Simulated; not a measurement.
`C[SiH2][GeH2][OH]` + `BN[SiH3]` → `BN([SiH3])[SiH2]C` + `[OH][GeH3]` at 400 K and 1 bar (cleavage of the Si–Ge bond).

Program: an electronic-structure code. Geometries: PBE0-D4/def2-TZVP. ΔE: electronic, gas phase. CCSD(T)/CBS adds triple-zeta CCSD(T) − MP2 to the extrapolated MP2 energy (def2 sets, frozen cores). For Ge outer-core shells are correlated without core-valence functions, which leaves a few kJ/mol of doubt a bond. Scalar relativity is left out up to krypton. Each species was taken in one conformer, which may not be the lowest.

```json
{"species": "`C[SiH2][GeH2][OH]`", "CCSD(T)/CBS energy (Eh)": "-2483.25863", "H − E (kJ/mol)": "256.6", "S (J/(mol·K))": "415.2"}
{"species": "`BN[SiH3]`", "CCSD(T)/CBS energy (Eh)": "-372.22946", "H − E (kJ/mol)": "191.4", "S (J/(mol·K))": "318.7"}
{"species": "`BN([SiH3])[SiH2]C`", "CCSD(T)/CBS energy (Eh)": "-701.80462", "H − E (kJ/mol)": "324.1", "S (J/(mol·K))": "427.2"}
{"species": "`[OH][GeH3]`", "CCSD(T)/CBS energy (Eh)": "-2153.69723", "H − E (kJ/mol)": "116.2", "S (J/(mol·K))": "291.7"}
```

H − E and S are ideal-gas, rigid-rotor, harmonic terms from PBE0-D4/def2-TZVP, for one conformer and one mirror image of each species. 1 Eh = 2625.50 kJ/mol, R = 8.31446 J/(mol·K).

Question: By hand: ΔE, ΔH, ΔS and ΔG.

Answer: ΔE = (-701.80462) + (-2153.69723) − (-2483.25863) − (-372.22946) = -0.01376 Eh = -36.1 kJ/mol. Δ(H − E) = 324.1 + 116.2 − 256.6 − 191.4 = -7.7, so ΔH = -43.8 kJ/mol. ΔS = 427.2 + 291.7 − 415.2 − 318.7 = -15.0 J/(mol·K). ΔG = -43.8 − 400 × (-15.0)/1000 = -37.8 kJ/mol.

Question: By hand: the equilibrium constant, and the temperature at which ΔG would vanish if ΔH and ΔS stayed fixed.

Answer: log₁₀ K = −ΔG/(RT ln 10) = 4.9. ΔG = 0 at ΔH/ΔS = 2920 K, far beyond where these terms or the molecules hold.

ΔH outweighs TΔS. A doubt of 5 kJ/mol in ΔE shifts log₁₀ K by 0.7 here. Other conformers and mirror images would add mixing entropy, several J/(mol·K) or more a flexible species. Modes under 60 cm⁻¹, often nearly free rotors, make the harmonic entropy too high. These are equilibria of isolated gas molecules and say nothing of rates. Largest T1 diagnostic: 0.012 (customary marks: 0.02 for closed shells, 0.045 for open ones).

Wall-clock times of runs on species here (6 to 15 atoms): PBE0-D4/def2-TZVP relaxation (4 runs), 2.2 s to 4 min each on 2 to 4 threads, plus one NVIDIA H100 GPU for one of the runs; PBE0-D4/def2-TZVP vibrational analysis (4 runs), 11 s to 5.6 min each on 2 to 4 threads, plus one NVIDIA H100 GPU for one of the runs. They ran on various AMD EPYC, Arm Neoverse and Intel Xeon processors. The hosts and some GPUs were shared, and the program was a development build.
